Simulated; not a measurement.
Consider the formal exchange of groups at the Si–Sn bond: `[NH2][SnH]([OH])[SiH2]F` + `CC(C)F` → `CC(F)[SiH2]F` + `[CH3][SnH]([NH2])[OH]`.

Isolated molecules relaxed with PBE0-D4/def2-TZVP; ΔE leaves out vibrations. CBS: MP2 limit from def2 TZ/QZ plus the TZ coupled-cluster correction, frozen cores. Elements past krypton have def2 core potentials. For Sn outer-core shells are correlated without core-valence functions, which leaves a few kJ/mol of doubt a bond. One conformer a species, not always the lowest.

`[NH2][SnH]([OH])[SiH2]F`:

Cartesian coordinates in Å:
```
N -1.115 -0.915 -1.461
Sn 0.419 -0.651 -0.168
O 1.840 0.154 -1.272
Si 0.009 1.125 1.654
F -1.158 2.091 1.115
H -1.784 -0.158 -1.493
H -1.620 -1.783 -1.343
H 0.911 -2.217 0.320
H 1.750 -0.109 -2.192
H 1.214 1.949 1.916
H -0.466 0.514 2.923
```

`CC(C)F`:

Z-matrix (Å, degrees):
```
C
C 1 1.508
H 1 1.091 2 110.6
H 1 1.092 2 110.3 3 119.9
H 1 1.092 2 110.4 3 -120.2
C 2 1.508 1 113.9 3 177.3
F 2 1.396 1 108.3 3 56.9
H 2 1.096 1 110.1 3 -58.5
H 6 1.091 2 110.6 1 -177.3
H 6 1.092 2 110.4 1 -57.1
H 6 1.092 2 110.3 1 62.8
```

`CC(F)[SiH2]F`:

```xyz
11

C    -0.053    1.415    0.042
C     0.366    0.104   -0.580
F    -0.191    0.005   -1.862
Si   -0.136   -1.423    0.413
F    -1.686   -1.315    0.798
H    -1.135    1.455    0.182
H     0.248    2.252   -0.593
H     0.423    1.538    1.018
H     1.457    0.086   -0.711
H     0.061   -2.656   -0.382
H     0.647   -1.463    1.675
```

`[CH3][SnH]([NH2])[OH]`:

Z-matrix (Å, degrees):
```
C
Sn 1 2.126
H 1 1.090 2 109.1
H 1 1.090 2 110.8 3 120.5
H 1 1.090 2 109.3 3 -118.9
N 2 2.022 1 115.6 3 -47.3
O 2 1.969 1 102.9 3 65.9
H 2 1.712 1 116.8 3 -174.0
H 6 1.010 2 115.1 1 -108.5
H 6 1.011 2 116.0 1 19.8
H 7 0.960 2 111.4 1 -152.1
```

```json
{"species": "`[NH2][SnH]([OH])[SiH2]F`", "CCSD(T)/CBS(def2) energy (Eh)": "-736.46994"}
{"species": "`CC(C)F`", "CCSD(T)/CBS(def2) energy (Eh)": "-218.16942"}
{"species": "`CC(F)[SiH2]F`", "CCSD(T)/CBS(def2) energy (Eh)": "-568.43392"}
{"species": "`[CH3][SnH]([NH2])[OH]`", "CCSD(T)/CBS(def2) energy (Eh)": "-386.19892"}
```

Task: Work out ΔE.

Result: ΔE = (-568.43392) + (-386.19892) − (-736.46994) − (-218.16942) = 0.00652 Eh = +0.18 eV.

Largest T1 diagnostic among the species: 0.013.

In def2-TZVPP, CCSD(T) changes the Hartree–Fock value by −0.08 eV (the triples alone add −0.01 eV) and MP2 changes it by −0.12 eV.

Wall times of runs on species here (11 atoms): PBE0-D4/def2-TZVPP single point (4 runs), 2 to 5.5 s each on 2 to 4 threads; PBE0-D4/def2-TZVP relaxation (4 runs), 16 to 96 s each on 2 to 4 threads, plus one NVIDIA H100 GPU for one of the runs; CCSD(T)/def2-TZVPP single point (4 runs), 3.3 s to 2.5 min each on 2 to 4 threads, plus one NVIDIA H100 GPU for one of the runs; PBE0-D4/def2-TZVP vibrational analysis, 2 min on 2 threads. They ran on AMD EPYC 7R13 or Arm Neoverse V2 (where recorded). Some hosts and some GPUs were shared with other jobs. The program was a development build.
